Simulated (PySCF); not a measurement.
Several orderings of computed values.

Species are written as SMILES; each is one conformer at its optimised geometry, gas phase, non-relativistic unless stated. Electronic properties by PySCF.

The conformers computed, where there is a choice (atom-mapped SMILES and torsion angles):
- `[NH2:1][CH:2][c:3]1[cH:4][cH:5][cH:6][cH:7][cH:8]1`: N1–C2–C3–C4 177°, H–N1–C2–C3 159°, H–N1–C2–C3 18°
- `[CH:1]#[C:2][SiH2:3][Si:4]([C:5]#[N:6])[CH2:7][SiH3:8]`: C2–Si3–Si4–C5 177°, Si3–Si4–C7–Si8 -88°
- `[CH3:1]/[N:2]=[CH:3]/[C:4]1[CH:5]=[CH:6][CH:7]=[CH:8]1`: N2–C3–C4–C5 180°
- `[CH2:1]=[N:2][Si@@H:3]([F:4])[SiH:5][CH3:6]`: C1–N2–Si3–F4 -28°, N2–Si3–Si5–C6 83°
- `[CH3:1][C:2](=[O:3])[C:4]1=[CH:5][O:6][C:7](=[O:8])[CH:9][CH+:10]1`: C1–C2–C4–C5 179°

The conformers of `C#C[C@H]1[CH]C=NCC1` [doublet state] and `N#C[C@H]1C[C]=CCC1` [doublet state] aren't listed.

Question: Rank by smallest rotational constant, lowest first (GFN2-xTB).
A. `C#C[SiH2][Si](C#N)C[SiH3]` [radical]
B. `[C]1(/C=N/C)C=CC=C1` [radical]
C. `C=N[Si@@H](F)[SiH]C` [radical]
D. `C1[C](SC=C1)C#C` [radical]
E. `N[CH]c1ccccc1` [radical]

Answer: A (0.520 GHz), B (0.997 GHz), C (1.116 GHz), E (1.172 GHz), D (1.322 GHz).

Question: Rank by isotropic g value, highest first (unrestricted B3LYP/pcH-1, mean-field spin–orbit at GFN2-xTB geometries).
A. `C=N[Si@@H](F)[SiH]C` [radical]
B. `CC(=O)C1=COC(=O)[CH][CH+]1` [radical]
C. `C#C[C@H]1[CH]C=NCC1` [radical]
D. `N#C[C@H]1C[C]=CCC1` [radical]
E. `C/N=C/[C]1C=CC=C1` [radical]

Answer: B (2.01161), A (2.00362), C (2.00342), E (2.00323), D (2.00228).

Time and hardware: 8 timed runs behind this (inputs of 12 to 16 atoms) took 53 s to 2.9 min of wall time each (median 69 s), on one thread of various Arm Neoverse and Intel Xeon processors. The hosts were shared with other jobs, which can slow a run.
